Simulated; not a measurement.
Consider the redistribution: `[NH2][Ga]([SH])[Cl]` + `BB(C)[SiH2]F` → `[NH2][Ga]([SH])[SiH2]F` + `BB(C)Cl`.

Gas-phase electronic energies from the program, PBE0-D4/def2-TZVP geometries. CCSD(T)/CBS adds triple-zeta CCSD(T) − MP2 to the extrapolated MP2 energy (def2 sets, frozen cores). Functionals use def2-TZVPP. B3LYP here is the variant with VWN-RPA as its local correlation; programs differ in this. For Ga outer-core shells are correlated without core-valence functions, which leaves a few kJ/mol of doubt a bond. Scalar relativity is left out up to krypton. One conformer a species, not always the lowest.

**Question.** Is it downhill or uphill in electronic energy at CCSD(T)/CBS, and by how much? (An estimate is asked.)

**Answer.** Computed: Nearly level: ΔE = -0.1 kJ/mol.

**Question.** What do these levels give: PBE-D4, ωB97X-V, ωB97M-V, B2PLYP, PBE, B3LYP, MP2/def2-TZVPP, CCSD(T)/def2-TZVPP, SCS-MP2/def2-QZVPP, HF/CBS(def2), MP2/CBS(def2), CCSD/CBS(def2)? (An estimate is asked.)

**Answer.** The program gave: PBE-D4 0.3, ωB97X-V 4.8, ωB97M-V 3.3, B2PLYP 1.4, PBE -0.2, B3LYP 1.1, MP2/def2-TZVPP 0.7, CCSD(T)/def2-TZVPP 1.9, SCS-MP2/def2-QZVPP 0.5, HF/CBS(def2) 11.1, MP2/CBS(def2) -1.2, CCSD/CBS(def2) 1.4 kJ/mol.

Largest T1 diagnostic among the species: 0.013.

From PBE to PBE0 (25 % exact exchange), in def2-TZVPP and without D4, ΔE moves by +3.4 kJ/mol. In def2-TZVPP, CCSD(T) changes the Hartree–Fock value by −9.7 kJ/mol (the triples alone add −1.5 kJ/mol) and MP2 changes it by −10.8 kJ/mol.

Wall times of runs on species here (7 to 12 atoms): PBE-D4/def2-TZVPP single point (4 runs), 1.4 to 2.9 s each; B97M-V/def2-TZVPP single point (3 runs), 4.1 to 10 s each; MP2/def2-QZVPP single point (4 runs), 12 to 22 s each; PBE0-D4/def2-TZVP vibrational analysis (3 runs), 81 s to 2.2 min each. They ran on 2 to 4 threads of Arm Neoverse V1 (where recorded). Some hosts were shared, so the times are rough. The program was a development build.
